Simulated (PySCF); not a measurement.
**GaH4O3(+)**

The system: GaH4O3(+), a small molecule (built as: end group OH2+); charge +1, singlet. The structure, one conformer, was relaxed in the gas phase by PBE0-D3(BJ)/def2-SVP. No frequency run checks that it is a minimum.

SMILES: [OH][Ga]([OH])[OH2+]

```xyz
8

O     0.753   -1.246    1.496
Ga    0.465    0.044    0.387
O     0.902    1.599   -0.230
O    -1.033   -0.166   -0.864
H     0.188   -2.029    1.514
H     1.648    2.080    0.153
H    -1.683   -0.873   -0.994
H    -1.193    0.562   -1.490
```
Atoms count from 1 in this order.

Shieldings: GIAO PBE0/pcSseg-2. Shifts are against computed references at the same level: H TMS (σ 31.24 ppm). Core levels by delta-SCF with SCAN, pcX-2 on the ionised atom and pcseg-1 elsewhere, spin-free X2C; from the vacuum level, for chosen atoms.

(1) Give the NMR and core-level values of the distinct atoms.

(2) Which of O1, O3, O4 holds its core electrons tightest, and by how much against the loosest?

(3) By CAM-B3LYP/def2-SVPD (TDDFT singlets, Tamm-Dancoff triplets, ionisation by delta-SCF), where does absorption start, and what does vertical ionisation take?

Results:

(1) 
| atoms | bonded to | σ (ppm) | δ (ppm) | core level (eV) |
| --- | --- | --- | --- | --- |
| O1 | 1 Ga + 1 H | 292.4 | - | 1s 543.98 |
| Ga2 | 3 O | 1620.0 | - | - |
| O3 | 1 Ga + 1 H | 297.7 | - | 1s 544.01 |
| O4 | 1 Ga + 2 H | 299.1 | - | 1s 547.52 |
| H5 | 1 O | 27.69 | 3.56 | - |
| H6 | 1 O | 27.67 | 3.57 | - |
| H7 | 1 O | 26.46 | 4.79 | - |
| H8 | 1 O | 26.02 | 5.23 | - |

Values are those of this one static structure; atoms that internal rotation interchanges would show their mean in an NMR spectrum.

(2) O4 (bonded to 1 Ga + 2 H), by 3.54 eV over O1 (bonded to 1 Ga + 1 H).

(3) The first singlet with intensity lies at 6.86 eV (f 0.051); what lies below it is dark. The lowest singlet lies at 6.12 eV (f 0.000), the strongest of the first 6 at 8.56 eV (f 0.190), the lowest triplet at 5.64 eV; vertical ionisation takes 17.21 eV.

Shieldings and excitations lack spin-orbit coupling, which matters at and next to atoms heavier than Zn.

Cost: 3 timed runs behind this (inputs of 8 atoms) took 22 s to 1.8 min of wall time each, on one thread of Arm Neoverse N1. Among them: PBE0/pcSseg-2 NMR shielding, 41 s; TDDFT CAM-B3LYP/def2-SVPD, 1.8 min. Each time covers all that its run computed. The hosts were shared with other jobs, which can slow a run.
